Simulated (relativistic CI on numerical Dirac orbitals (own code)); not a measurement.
## Energy levels of Cf45+

These numbers are calculated, not measured: Dirac-Coulomb-Breit CI, separate exchange-only KLI orbitals for each configuration, a model potential for QED, unscaled Slater integrals (own radial code, finite nucleus).

Configurations in the expansion (outside the closed core [Ar] 3d10 4p6 4d10): 4s2 4f7, 4s2 4f6 5s, 4s2 4f5 5s2, 4s 4f8, 4f9, 4f7 5s2. Levels of other configurations are missing.

The lowest level is 4s2 4f7 4D°_7/2, with 21 % of that term; Hund's rules for 4s2 4f7 give 8S° with J = 7/2, of which the calculation keeps J, while another term leads.

```csv
No.,Configuration,Term,J,E (eV),%,Landé g,Lifetime (s)
1,4s2 4f7,4D°,7/2,0.0000,21,1.383,
2,4s2 4f7,8S°,7/2,12.1501,27,1.290,1.90e-05
3,4s2 4f7,4D°,5/2,19.0194,20,1.271,9.68e-06
4,4s2 4f7,4H°,9/2,19.1784,23,1.127,2.16e-05
5,4s2 4f7,4K°,17/2,20.7483,31,1.098,
6,4s2 4f7,4H°,7/2,22.4976,13,1.168,4.51e-05
7,4s2 4f7,4H°,11/2,23.0129,18,1.085,1.79e-03
8,4s2 4f7,4H°,13/2,23.8669,20,1.079,1.91e-01
9,4s2 4f7,6P°,3/2,23.9750,25,1.766,5.71e-04
10,4s2 4f7,4G°,9/2,25.4062,15,1.129,1.33e-04
11,4s2 4f7,4K°,15/2,26.2011,22,1.118,7.89e-04
12,4s2 4f7,4H°,11/2,28.8360,20,1.157,5.51e-04
13,4s2 4f7,4D°,5/2,28.8886,19,1.097,4.90e-05
14,4s2 4f7,8S°,7/2,29.4740,21,1.257,8.24e-06
15,4s2 4f7,4H°,13/2,30.8725,20,1.129,8.32e-04
16,4s2 4f7,4G°,7/2,32.1381,20,1.062,5.74e-05
17,4s2 4f7,4D°,3/2,32.3472,31,0.854,1.12e-04
18,4s2 4f7,6D°,9/2,34.2304,25,1.182,1.34e-05
19,4s2 4f7,4D°,1/2,34.8263,58,0.307,3.63e-03
20,4s2 4f7,6I°,17/2,35.5542,35,1.066,1.67e-05
21,4s2 4f7,2G°,9/2,35.6750,21,1.043,6.48e-05
22,4s2 4f7,6P°,5/2,36.4683,37,1.304,6.12e-06
23,4s2 4f7,6I°,11/2,36.7082,38,1.112,1.68e-05
24,4s2 4f7,6D°,7/2,37.4394,27,1.090,1.05e-05
25,4s2 4f7,6I°,13/2,38.0172,42,1.101,2.39e-05
26,4s2 4f7,6I°,15/2,38.3362,33,1.111,2.26e-05
27,4s2 4f7,6D°,3/2,39.1647,19,1.374,7.99e-06
28,4s2 4f7,2O°,23/2,39.6476,41,1.050,
29,4s2 4f7,4N°,19/2,39.6855,33,1.045,3.68e-05
30,4s2 4f7,6D°,1/2,39.7971,56,2.174,1.17e-05
```

Energies count from the lowest computed level; ° marks odd parity; lifetimes are radiative, by E1, M1, E2, M2 decay to levels of this space only; some are left blank where a channel outside the calculation adds to the decay or the decay crosses a small, uncertain gap.

The mean weight of the leading LS term, summed over parents, in these 30 levels is 28 %, and that of the leading jj configuration (from the same eigenvectors) 82 %, so jj coupling describes them better and the LS labels are nominal.

At this charge energies of transitions that change n are usually good to better than 1 %, and those within a shell (Δn = 0) to a few per cent.

LS names give the leading component of a level, which can be under half, so a name can repeat, a term be missing and a line seem to break the LS rules.

Cost: the run behind this took 0.97 s of wall time on one thread (processor not recorded).
